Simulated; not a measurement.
Isomers of VC4Cl2O8²⁻ (doublet), relaxed with PBE-D4/def2-SVP; total energies from the program at RPA@PBE/def2-TZVP.

```csv
isomer,description,energy (Eh)
A,trans-[VCl2(ox)2]2- (VC4Cl2O8²⁻),-2617.54143
B,cis-[VCl2(ox)2]2- (VC4Cl2O8²⁻),-2617.54896
```

Correlated methods freeze 27 core orbitals; core or outer-core shells of V are correlated, in sets that lack core-valence functions. A multiply charged anion in the gas phase is held together partly by the finite basis.

Task: Work out the relative energies (1 Eh = 2625.5 kJ/mol) and the Boltzmann populations at 800 K from electronic energies alone (R = 8.314 J/mol/K).

Result: ΔE: A 19.8, B 0.0 kJ/mol. RT = 6.65 kJ/mol. Factors exp(−ΔE/RT): A 0.0509, B 1; sum 1.051. Populations: A 4.8 %, B 95.2 %. Zero-point energy, vibrational entropy and symmetry numbers are left out and can shift these; an error of 4 kJ/mol changes a ratio by a factor of 1.8. Over the other density-functional and correlated levels in def2 sets, the gap between B and A ranges from 17 to 23 kJ/mol.

Run times: of two timed runs behind this (inputs of 15 atoms), the shorter took 7 s of wall time and the longer 7.5 s, on one NVIDIA H100 GPU, with 2 threads of AMD EPYC 7R13. The hosts and some GPUs were shared with other jobs. The program was a development build.
